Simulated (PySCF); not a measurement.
Species: [closo-1-(vinyl)B6H5]2-, C₂H₈B₆ (charge -2).
Bonds: B1–B2, B1–B3, B1–B5, B1–B6, B1–C7, B2–B3, B2–B4, B2–B5, B3–B4, B3–B6, B4–B5, B4–B6, B5–B6, C7–C8. Hydrogens: H12 on B2; H13 on B3; H14 on B4; H15 on B5; H16 on B6; H9 on C7; H10, H11 on C8.
The ion is multiply charged and has no counter-ions or solvent; whether it holds all its electrons wasn't checked.

Method: PBE0-D3(BJ)/def2-SVP geometry optimisation, gas phase in PySCF 2.14.0; density fitting, grid level 1; the optimiser is geomeTRIC in internal coordinates, started from a GFN2-xTB structure with every atom displaced at random (about 0.03 Å).

The end geometry, which sets the zero of energy:
```
atom  x, y, z in Å
B1      0.0986    0.2803   -0.0140
B2     -1.3558   -0.2669    0.7610
B3      0.0931   -0.0758    1.7022
B4     -0.5054   -1.6648    1.3670
B5     -0.5068   -1.3228   -0.3348
B6      0.9533   -1.1029    0.5919
C7      0.4988    1.5609   -0.8391
C8      0.4893    1.7765   -2.1718
H9      0.8458    2.4300   -0.2463
H10     0.1657    0.9892   -2.8665
H11     0.7988    2.7318   -2.6285
H12    -2.5050    0.1653    0.8375
H13     0.3987    0.5664    2.7081
H14    -0.8067   -2.6447    2.0497
H15    -0.8087   -1.9503   -1.3496
H16     2.1118   -1.5062    0.4996
```

**Question.** These geometries come from the run, each turned onto the end geometry. Order them by energy, lowest first.
A.
```
atom  x, y, z in Å
B1      0.1380    0.2598   -0.0268
B2     -1.3367   -0.2669    0.7415
B3      0.0942   -0.0727    1.7001
B4     -0.4918   -1.6718    1.3760
B5     -0.5024   -1.3369   -0.3319
B6      0.9696   -1.1237    0.6005
C7      0.5032    1.5549   -0.8444
C8      0.4701    1.7943   -2.1727
H9      0.8332    2.4235   -0.2410
H10     0.1653    1.0199   -2.8899
H11     0.7407    2.7716   -2.6091
H12    -2.4807    0.1793    0.8210
H13     0.4195    0.5834    2.6905
H14    -0.8886   -2.6192    2.0574
H15    -0.7917   -1.9846   -1.3380
H16     2.1235   -1.5448    0.5330
```
B.
```
atom  x, y, z in Å
B1      0.1642    0.1999   -0.0154
B2     -1.3331   -0.2599    0.7376
B3      0.0369   -0.1059    1.6577
B4     -0.3954   -1.6314    1.3366
B5     -0.5173   -1.3468   -0.3378
B6      0.9270   -1.0588    0.5644
C7      0.5334    1.5309   -0.8338
C8      0.5175    1.7956   -2.1833
H9      0.8828    2.4205   -0.2010
H10     0.1144    1.0284   -2.8471
H11     0.7601    2.7167   -2.6076
H12    -2.4653    0.1995    0.8508
H13     0.3245    0.5675    2.6929
H14    -0.8552   -2.6241    2.0774
H15    -0.8404   -2.0163   -1.3221
H16     2.1117   -1.4498    0.4972
```
C.
```
atom  x, y, z in Å
B1      0.1572    0.2383   -0.0260
B2     -1.3321   -0.2603    0.7403
B3      0.0677   -0.0861    1.6817
B4     -0.4410   -1.6648    1.3610
B5     -0.5134   -1.3407   -0.3297
B6      0.9600   -1.0959    0.5815
C7      0.5089    1.5458   -0.8354
C8      0.4739    1.7769   -2.1631
H9      0.8485    2.4149   -0.2355
H10     0.1819    1.0121   -2.8972
H11     0.7337    2.7610   -2.5813
H12    -2.4670    0.1967    0.8420
H13     0.3713    0.5738    2.6818
H14    -0.8801   -2.6030    2.0480
H15    -0.8269   -1.9985   -1.3188
H16     2.1229   -1.5041    0.5169
```
D.
```
atom  x, y, z in Å
B1      0.1249    0.2665   -0.0216
B2     -1.3433   -0.2638    0.7451
B3      0.0951   -0.0741    1.6969
B4     -0.4994   -1.6632    1.3691
B5     -0.5009   -1.3290   -0.3360
B6      0.9614   -1.1187    0.5976
C7      0.5020    1.5593   -0.8392
C8      0.4748    1.7891   -2.1677
H9      0.8384    2.4293   -0.2406
H10     0.1649    0.9940   -2.8598
H11     0.7484    2.7558   -2.6196
H12    -2.4888    0.1773    0.8215
H13     0.4217    0.5768    2.6919
H14    -0.8651   -2.6261    2.0533
H15    -0.7854   -1.9700   -1.3466
H16     2.1168   -1.5369    0.5221
```
E.
```
atom  x, y, z in Å
B1      0.1513    0.2487   -0.0332
B2     -1.3320   -0.2673    0.7361
B3      0.0839   -0.0765    1.6927
B4     -0.4702   -1.6761    1.3733
B5     -0.5070   -1.3445   -0.3306
B6      0.9712   -1.1173    0.5935
C7      0.5048    1.5473   -0.8484
C8      0.4771    1.8164   -2.1696
H9      0.8311    2.4080   -0.2408
H10     0.1526    1.0064   -2.8370
H11     0.7505    2.7893   -2.6278
H12    -2.4721    0.1852    0.8242
H13     0.3987    0.5830    2.6815
H14    -0.8926   -2.6024    2.0482
H15    -0.8080   -2.0000   -1.3275
H16     2.1262   -1.5340    0.5318
```

**Answer.** D (0.008 eV), A (0.017 eV), E (0.053 eV), C (0.105 eV), B (0.687 eV).

In the order of the answer:

```
step  E above end (eV)  largest force (eV/Å)  rms force component (eV/Å)  rms distance from end (Å)  rms bond change (Å)  bond most changed (Å)
   5             0.008                  0.22                       0.056                      0.029                0.003           B2–B5 -0.007
   4             0.017                  0.33                       0.083                      0.040                0.006           B3–B6 +0.015
   2             0.053                  0.62                       0.165                      0.046                0.011           B2–B4 +0.025
   1             0.105                  1.36                       0.343                      0.048                0.023           B1–B6 -0.064
   0             0.687                  4.56                       1.316                      0.067                0.059           B1–B6 -0.153
```

The cost below is that of the whole optimisation. On Arm Neoverse V1, one thread, no GPU, shared host with 32 logical CPUs at a one-minute load of 18, this took 1.9 min and 0.61 GiB of memory at its peak.
